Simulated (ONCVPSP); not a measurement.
# LDA (Perdew-Wang 92) ONCV dataset for Tl (Z = 81), scalar-relativistic all-electron reference.

The input file (ONCVPSP 4.0.1):

```
# ATOM AND REFERENCE CONFIGURATION
# atsym  z   nc   nv     iexc    psfile
  Tl 81.00   12    3  -001012      upf
#
#   n    l    f
    1    0    2.00
    2    0    2.00
    2    1    6.00
    3    0    2.00
    3    1    6.00
    3    2   10.00
    4    0    2.00
    4    1    6.00
    4    2   10.00
    4    3   14.00
    5    0    2.00
    5    1    6.00
    5    2   10.00
    6    0    2.00
    6    1    1.00
#
# PSEUDOPOTENTIAL AND OPTIMIZATION
# lmax
    2
#
#   l,   rc,      ep,       ncon, nbas, qcut
    0    2.15    0.00    3    5    2.70
    1    2.30    0.00    4    8    4.30
    2    1.70    0.00    4    9    7.50
#
# LOCAL POTENTIAL
# lloc, lpopt,  rc(5),   dvloc0
    4    5    1.20    6.00
#
# VANDERBILT-KLEINMAN-BYLANDER PROJECTORs
# l, nproj, debl
    0    2    3.70
    1    2    2.30
    2    2    3.20
#
# MODEL CORE CHARGE
# icmod, fcfact, rcfact
    0    0.00    0.00
#
# LOG DERIVATIVE ANALYSIS
# epsh1, epsh2, depsh
   -2.00    5.00    0.02
#
# OUTPUT GRID
# rlmax, drl
    6.00    0.01
#
# TEST CONFIGURATIONS
# ncnf
    4
# nvcnf
#   n    l    f
    3
    5    2   10.00
    6    0    2.00
    6    1    0.00
#
    3
    5    2   10.00
    6    0    1.00
    6    1    0.00
#
    3
    5    2   10.00
    6    0    0.00
    6    1    0.00
#
    3
    5    2    9.00
    6    0    2.00
    6    1    1.00
#
```

Command:

```bash
oncvpsp.x < Tl.dat > Tl.out
```

Resulting log (shortened: citation, most of the input echo, consistency checks and plot data are left out):

```
ONCVPSP  (Optimized Norm-Conservinng Vanderbilt PSeudopotential)
scalar-relativistic version 4.0.1

test_data: must have ncon+3 <= nbas <= ncon+5, l=   0
 for nproj=2
ERROR: test_data found   1 ERROR; stopping
```

The run stopped because the input breaks a rule of the program on the basis size: nbas must lie between ncon + 3 and ncon + 5.

The run took about 0.01 s on one core of a shared server CPU.
